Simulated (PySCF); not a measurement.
Computed structure and properties of [Ra(CH3)3]−

System: [Ra(CH3)3]− (singlet); start: displaced along the imaginary mode (C3). Method: PySCF 2.14.0, RKS PBE0, Ra CRENBL with ECP78, C def2-SVP, H def2-SVP; non-relativistic Hamiltonian with scalar-relativistic core potentials where named; density fitting; no spin-orbit coupling.

Input of the relaxation:

```python
mol = gto.M(atom='''
Ra     0.00000     0.00000    -0.00596
C      2.93412    -0.00833     0.03137
H      3.37986     0.31246    -0.96684
H      3.39394     0.70627     0.78878
H      3.40621    -1.01758     0.25000
C     -1.45985     2.54519     0.03137
H     -1.96053     2.77081    -0.96684
H     -2.30862     2.58610     0.78878
H     -0.82186     3.45866     0.25000
C     -1.47427    -2.53686     0.03137
H     -1.41933    -3.08328    -0.96684
H     -1.08532    -3.29237     0.78878
H     -2.58436    -2.44108     0.25000''',
    basis={'Ra': 'CRENBL', 'C': 'def2-SVP', 'H': 'def2-SVP'},
    ecp={'Ra': 'CRENBL'},
    charge=-1, spin=0)
mf = dft.RKS(mol, xc='PBE0')
mf.grids.atom_grid = (50, 194)
mf = mf.density_fit()  # fitting sets: Ra AutoAux, C def2-universal-JKFIT, H def2-universal-JKFIT
mf.conv_tol = 1e-08; mf.max_cycle = 55
mf.kernel(dm0)  # dm0: converged density of the start geometry
# quasi-Newton relaxation in Cartesian coordinates to a largest gradient under 0.00045 Eh/bohr, steps kept in the point group
```

Run from Python with OMP_NUM_THREADS=2; the lines above give its settings. Where DIIS fails, smearing, a level shift and second-order steps follow.
It took 110 s on 2 threads of Intel(R) Xeon(R) Platinum 8488C (Sapphire Rapids), on a shared host, from the converged density of the start.

Course of the relaxation:

```csv
step,energy above end (eV),largest force component within the symmetry (eV/Å)
0,0.0889,0.634
1,0.0144,0.035
2,0.0140,0.018
3,0.0138,0.011
4,0.0135,0.029
5,0.0117,0.128
6,0.0101,0.128
7,0.0077,0.090
13,0.0007,0.029
14,0.0006,0.013
15,0.0005,0.014
16,0.0003,0.023
17,0.0001,0.027
18,0.0000,0.013
```
(The steps between are left out.)

Relaxed geometry (C3):

```xyz
13

Ra    0.0000    0.0000   -0.6810
C     2.8299   -0.0045    0.0051
H     3.4979    0.2506   -0.8514
H     3.1009    0.7337    0.7933
H     3.2184   -0.9782    0.3814
C    -1.4110    2.4530    0.0051
H    -1.9660    2.9040   -0.8514
H    -2.1859    2.3186    0.7933
H    -0.7621    3.2763    0.3814
C    -1.4188   -2.4485    0.0051
H    -1.5319   -3.1546   -0.8514
H    -0.9150   -3.0524    0.7933
H    -2.4563   -2.2981    0.3814
```

```
      contact      Å
 Ra1–C2 (CH3)  2.912
 Ra1–C6 (CH3)  2.912
Ra1–C10 (CH3)  2.912
```

On the finer grid (75, 302):

The HOMO is -0.61 eV. The LUMO is 2.31 eV and the dipole about the centre of mass is 4.96 D. The set of Mulliken populations of Ra1 outside the core potential is s 2.33, p 6.17, d 0.50 and the D3(BJ) dispersion energy (not in the energies) is -0.170 eV.

```
atom  Mulliken (e)  Löwdin (e)  spin (e)
 Ra1          0.99        0.70      0.00
  C2         -0.63       -0.57      0.00
  H3         -0.02        0.00      0.00
  H4         -0.01        0.00      0.00
  H5         -0.01        0.00      0.00
  C6         -0.63       -0.57      0.00
  H7         -0.02        0.00      0.00
  H8         -0.01        0.00      0.00
  H9         -0.01        0.00      0.00
 C10         -0.63       -0.57      0.00
 H11         -0.02        0.00      0.00
 H12         -0.01        0.00      0.00
 H13         -0.01        0.00      0.00
```

On the grid (50, 194), as all that follows. Harmonic modes: a minimum within the noise of the softest modes; lowest 32 cm⁻¹ (negative: unstable), highest 3017 cm⁻¹, zero-point energy 2.552 eV.

Taking off one CH3 (charge -1, singlet; the rest: singlet) in vacuum, both parts rigid, costs 3.28 eV; the small basis without counterpoise inflates it.

Rigid scan of CH3 along the line from its metal:

distance to C2 (Å), energy (eV) and a bar:
```
     2.61      0.220 ######
     2.71      0.087 ##
     2.81      0.019 #
     2.91      0.000 
     3.01      0.016 
     3.11      0.058 ##
     3.31      0.189 #####
     3.61      0.438 ############
     4.01      0.777 ####################
     4.51      1.142 ##############################
```

One start shape was tried, so this needn't be the lowest isomer.
